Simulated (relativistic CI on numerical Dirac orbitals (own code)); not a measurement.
**Energy levels of Mt XCII**

These numbers are calculated, not measured: Dirac-Coulomb-Breit CI, orbitals from a KLI potential per configuration, model QED, unscaled Slater integrals (own radial code, finite nucleus).

Configuration list (outside the closed core [Ne]): 3s²3p⁶, 3s²3p⁵3d, 3s3p⁶3d, 3s²3p⁵4s, 3s²3p⁵4p, 3s²3p⁵4d, 3s²3p⁵4f, 3s3p⁶4s, 3s3p⁶4p, 3p⁶3d4p, 3s3p⁶4d, 3s²3p⁵5s, 3s3p⁶4f, 3s²3p⁵5p, 3s²3p⁵5d, 3s²3p⁵5f, 3s²3p⁵5g, 3s²3p⁵6s, 3s3p⁶5s, 3s²3p⁵6p, 3s²3p⁵6d, 3s3p⁶5p, 3p⁶3d², 3p⁵3d³, 3p⁵3d²4s, 3p⁵3d²4p, 3p⁵3d²4d, 3p⁵3d²4f, 3p⁶3d4s, 3p⁵3d4s², 3p⁵3d4s4p, 3p⁵3d4s4d, 3p⁵3d4s4f. Double excitations out of closed p, d and f shells are left out; levels of such configurations are missing from the list, as are those of other unlisted configurations, and high levels can miss mixing partners. These lack a partner that the ground configuration has and come out too high: 3s²3p⁵5s, 3s²3p⁵5p, 3s²3p⁵5d, 3s²3p⁵5f, 3s²3p⁵5g.

```csv
No.,Configuration,Term,J,E (Ry),%,Landé g,jj configuration (%)
1,3s²3p⁶,¹S,0,0.000,100,,closed (100)
2,3s²3p⁵3d,³P°,0,29.245,100,,3p3/2^3 3d3/2 (100)
3,3s²3p⁵3d,³P°,1,30.775,59,1.074,3p3/2^3 3d3/2 (100)
4,3s²3p⁵3d,³F°,3,30.843,54,1.035,3p3/2^3 3d3/2 (100)
5,3s²3p⁵3d,³D°,2,31.466,53,1.037,3p3/2^3 3d3/2 (100)
6,3s²3p⁵3d,³F°,4,64.300,100,1.220,3p3/2^3 3d5/2 (100)
7,3s²3p⁵3d,¹D°,2,65.073,47,1.181,3p3/2^3 3d5/2 (100)
8,3s²3p⁵3d,³D°,3,66.364,71,1.208,3p3/2^3 3d5/2 (100)
9,3s²3p⁵3d,¹P°,1,69.898,60,1.032,3p3/2^3 3d5/2 (99)
10,3s²3p⁵3d,³F°,2,214.320,74,0.731,3p1/2 3p3/2^4 3d3/2 (100)
11,3s²3p⁵3d,³D°,1,219.107,48,0.807,3p1/2 3p3/2^4 3d3/2 (100)
12,3s3p⁶3d,³D,1,244.683,100,0.471,3s 3d3/2 (100)
13,3s3p⁶3d,³D,2,245.638,64,1.070,3s 3d3/2 (100)
14,3s²3p⁵3d,³P°,2,249.032,47,1.260,3p1/2 3p3/2^4 3d5/2 (100)
15,3s²3p⁵3d,³F°,3,249.593,44,1.079,3p1/2 3p3/2^4 3d5/2 (100)
16,3s3p⁶3d,³D,3,278.973,100,1.301,3s 3d5/2 (100)
17,3s3p⁶3d,¹D,2,280.849,64,1.034,3s 3d5/2 (100)
18,3s²3p⁵4s,³P°,2,401.020,100,1.470,3p3/2^3 4s (100)
19,3s²3p⁵4s,¹P°,1,401.550,66,1.133,3p3/2^3 4s (100)
20,3s²3p⁵4p,³P,1,412.597,50,1.472,3p3/2^3 4p1/2 (100)
21,3s²3p⁵4p,³D,2,412.749,50,1.136,3p3/2^3 4p1/2 (100)
22,3s²3p⁵4p,³D,3,484.427,100,1.309,3p3/2^3 4p3/2 (100)
23,3s²3p⁵4p,¹P,1,484.432,56,1.305,3p3/2^3 4p3/2 (100)
24,3s²3p⁵4p,³P,2,485.188,67,1.309,3p3/2^3 4p3/2 (100)
25,3s²3p⁵4p,¹S,0,487.821,65,,3p3/2^3 4p3/2 (100)
26,3p⁶3d²,³F,2,491.372,69,0.760,3d3/2^2 (100)
27,3p⁶3d²,³P,0,494.601,63,,3d3/2^2 (100)
28,3s²3p⁵4d,³P°,0,497.942,100,,3p3/2^3 4d3/2 (100)
29,3s²3p⁵4d,³P°,1,498.539,56,1.065,3p3/2^3 4d3/2 (100)
30,3s²3p⁵4d,³F°,3,498.563,53,1.041,3p3/2^3 4d3/2 (100)
```

Energies count from the lowest computed level; ° marks odd parity. Filled j subshells are mostly left out of the jj labels.

The mean weight of the leading LS term, summed over parents, in these 30 levels is 69 %, and that of the leading jj configuration (from the same eigenvectors) 100 %, so jj coupling describes them better and the LS labels are nominal.

At this charge energies of transitions that change n are usually good to better than 1 %, and those within a shell (Δn = 0) to a few per cent.

LS names give the leading component of a level, which can be under half, so a name can repeat, a term be missing and a line seem to break the LS rules.

Cost: the run behind this needed 6.8 s of wall time on one thread of Intel Xeon Platinum 8488C (Sapphire Rapids). The host was shared, so the time is rough.
